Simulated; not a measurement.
Ionisation of neutral einsteinium, [Rn] 5f11 7s2, to [Rn] 5f11 7s1 as the strength of local exchange is varied. All-electron calculation, Dirac Kohn-Sham, Slater X-alpha exchange (alpha = 2/3 is LDA exchange), no correlation, spin-unpolarised, spherical densities, finite nucleus; open shells fill j = l - 1/2 first; Fermi nuclear charge, rms radius 5.85 fm (estimated from 0.836 A^(1/3) + 0.57 fm). Program: a radial shooting solver on a logarithmic mesh with Libxc functionals.

alpha  E(Es) (hartree)  exchange (hartree)  IE (eV)  -e of the level emptied (eV)  <r> of it (bohr)
0.584      -33877.7735           -456.8615    5.610                 2.991 (7s1/2)             4.048
0.605      -33894.2060           -473.5368    5.712                 3.081 (7s1/2)             4.024
0.639      -33920.8292           -500.5706    5.881                 3.231 (7s1/2)             3.986
0.667      -33942.7711           -522.8671    6.022                 3.358 (7s1/2)             3.956
0.706      -33973.3582           -553.9729    6.223                 3.539 (7s1/2)             3.913
0.755      -34011.8300           -593.1370    6.482                 3.774 (7s1/2)             3.861
1.044      -34239.6770           -825.9895    8.125                 5.300 (7s1/2)             3.579

NIST Atomic Spectra Database: 6.368 eV (measured). The Delta-SCF value meets it near alpha = 0.73. Spin polarisation and multiplet splitting are left out, so open shells lie too high by an amount that depends on their filling.

Beside tabulated values, note that spin-unpolarised runs miss the spin-polarisation part of the exchange energy of open shells.

Timing: 14 timed runs behind this needed 0.21 to 0.41 s of wall time each (median 0.22 s), on one thread (processor not recorded).
